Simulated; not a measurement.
Input file:

```yaml
crystal:
  periodic: [false, false, false]
  atoms:
    - { symbol: Ge, position_ang: [-0.018799, -0.032419, -0.01932] }
    - { symbol: O, position_ang: [0.038702, -0.088361, 1.751312] }
    - { symbol: H, position_ang: [-0.863469, -0.131707, 2.126112] }
    - { symbol: Cl, position_ang: [2.023172, 0.009202, -0.660773] }
    - { symbol: Cl, position_ang: [-1.059892, 1.725074, -0.715154] }
    - { symbol: Cl, position_ang: [-1.026914, -1.763189, -0.822978] }
basis:
  gaussian: { orbitals: def2-SVP }
hamiltonian:
  xc: pbe
md:
  timestep: 0.25
  n_steps: 100
  ensemble: nve
  temperature: 1000.0
  initial_velocities: maxwell_boltzmann
  seed: 130807
```

Command:

```bash
$ dft run input.yaml --threads 2 --pin off --max-ram 3072MiB --backend cpu --events-out ev --progress --plain --runs-dir out
```

Hardware: 2 threads of Arm Neoverse V1, with other jobs on the host.

**Question.** Roughly how long does this run take, and how much memory?

**Answer.** 3 min, with a peak of 0.17 GiB, for 101 ionic steps.
